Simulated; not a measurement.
The numbers below are computed, except where a source is named.
Md2+, 99 electrons, occupied as [Rn] 5f13. Code: a radial shooting solver on a logarithmic mesh with Libxc functionals. Model: scalar-relativistic Kohn-Sham, PBE, spin-polarised, spherical densities, point nucleus; open shells are filled with parallel spins first (spin-orbit coupling, left out, can overturn this in heavy ions).

Local quantities along the radius. ELF = 1/(1 + alpha^2) is the electron localisation function; alpha = (tau - tau_W)/tau_unif compares the Pauli kinetic energy density with that of the uniform gas (summed over spins); r v_xc is r times the local exchange-correlation potential of spin up (hartree bohr); s = |grad rho|/(2 (3 pi^2)^(1/3) rho^(4/3)) is the reduced gradient. tau is taken from the large components.

r (bohr)    ELF    alpha    r v_xc       s
0.001501  0.999  0.02555   -0.2291  0.8167
0.001747  0.999  0.02915   -0.2474  0.7772
0.00205   0.999  0.03402   -0.2686  0.7440
0.002406  0.998  0.04045   -0.2917  0.7190
0.002801  0.998  0.04863   -0.3151  0.7026
0.003287  0.996  0.06043   -0.3409  0.6928
0.003857  0.994  0.07717   -0.3675  0.6905
0.004491  0.990   0.1001   -0.3928  0.6951
0.00527   0.982   0.1360   -0.4187  0.7067
0.006184  0.965   0.1913   -0.4428  0.7242
0.007199  0.931   0.2729   -0.4633  0.7438
0.008448  0.858   0.4073   -0.4816  0.7621
0.009914  0.726   0.6136   -0.4965  0.7667
0.01154   0.561   0.8850   -0.5078  0.7422
0.01354   0.409    1.201   -0.5185  0.6675
0.01589   0.338    1.401   -0.5340  0.5422
0.0185    0.354    1.350   -0.5676  0.4106
0.02171   0.454    1.097   -0.6323  0.3127
0.02548   0.596   0.8228   -0.7136  0.2820
0.02967   0.704   0.6491   -0.7876  0.3047
0.03481   0.749   0.5787   -0.8488  0.3608
0.04085   0.716   0.6302   -0.8852  0.4277
0.04756   0.598   0.8192   -0.8953  0.4732
0.05581   0.428    1.155   -0.8904  0.4530
0.06549   0.349    1.367   -0.9047  0.3366
0.07625   0.419    1.179   -0.9879  0.2220
0.08948   0.586   0.8413    -1.121  0.2034
0.105     0.693   0.6654    -1.220  0.2750
0.1222    0.670   0.7012    -1.248  0.3740
0.1434    0.497    1.007    -1.208  0.4386
0.1683    0.330    1.425    -1.159  0.3488
0.196     0.385    1.265    -1.246  0.1879
0.23      0.596   0.8231    -1.421  0.1714
0.2699    0.709   0.6405    -1.524  0.2818
0.3142    0.667   0.7064    -1.494  0.4262
0.3687    0.461    1.081    -1.355  0.5411
0.4327    0.293    1.553    -1.224  0.4478
0.5037    0.393    1.242    -1.293  0.2619
0.5911    0.600   0.8166    -1.426  0.2570
0.6937    0.632   0.7626    -1.468  0.3551
0.8075    0.552   0.9004    -1.429  0.4413
0.9476    0.465    1.072    -1.362  0.4843
1.112     0.455    1.095    -1.314  0.4998
1.295     0.497    1.006    -1.275  0.5486
1.519     0.524   0.9535    -1.206  0.6731
1.783     0.479    1.043    -1.085  0.8903
2.076     0.358    1.338   -0.9241   1.217
2.436     0.188    2.077   -0.7362   1.766
2.858     0.063    3.866   -0.5998   2.687
3.327     0.014    8.280   -0.5161   4.220
3.905     0.002    22.04   -0.4025   7.228
4.582     0.000    68.63   -0.2680   13.20
5.335     0.000    225.5   -0.1614   24.96
6.26      0.000    877.4  -0.08520   53.23

On this mesh the ELF has minima near r = 0.016, 0.065, 0.17, 0.43, 1.1 bohr, which separate the shells, and maxima near 0.035 (0.75), 0.11 (0.69), 0.27 (0.71), 0.69 (0.63), 1.5 (0.52).

Cost: the calculation behind this needed 0.43 s of wall time on one thread (processor not recorded).
